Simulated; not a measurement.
Reactions of `[GaH2][CH]1C[CH2][GeH2]1`.

Isolated molecules relaxed with PBE0-D4/def2-TZVP; ΔE leaves out vibrations. CCSD(T)/CBS adds triple-zeta CCSD(T) − MP2 to the extrapolated MP2 energy (def2 sets, frozen cores). This one scheme is used for every species. Functionals use def2-TZVPP. Elements past krypton have def2 core potentials. For Br, Ga, Ge, Sb, Se outer-core shells are correlated without core-valence functions, which leaves a few kJ/mol of doubt a bond. Scalar relativity is left out up to krypton. One conformer a species, not always the lowest.

```csv
reaction,B2PLYP (kJ/mol),HF/CBS(def2) (kJ/mol),PBE-D4 (kJ/mol),CCSD(T)/CBS(def2) (kJ/mol)
`[GaH2][CH]1C[CH2][GeH2]1` + `[NH2][AlH2]` → `[NH2][AlH][GaH2]` + `C1[CH2][GeH2][CH2]1`,-22,-31,-28,-14
`[GaH2][CH]1C[CH2][GeH2]1` + `C[SeH]` → `C[Se][GaH2]` + `C1[CH2][GeH2][CH2]1`,-119,-127,-116,-111
`[GaH2][CH]1C[CH2][GeH2]1` + `[OH][SbH2]` → `[GaH2][O][SbH2]` + `C1[CH2][GeH2][CH2]1`,-88,-101,-73,-74
`[GaH2][CH]1C[CH2][GeH2]1` + HBr → `[GaH2][Br]` + `C1[CH2][GeH2][CH2]1`,-148,-175,-136,-134
```

Largest T1 diagnostic: 0.016, for `[GaH2][O][SbH2]`.

Wall times of runs on species here: PBE0-D4/def2-TZVP vibrational analysis (9 runs), 3.5 s to 2.1 min each. They ran on 2 to 4 threads of various AMD EPYC, Arm Neoverse and Intel Xeon processors (where recorded), plus one NVIDIA H100 GPU for one of the runs. Some shared hosts and GPUs; development build.
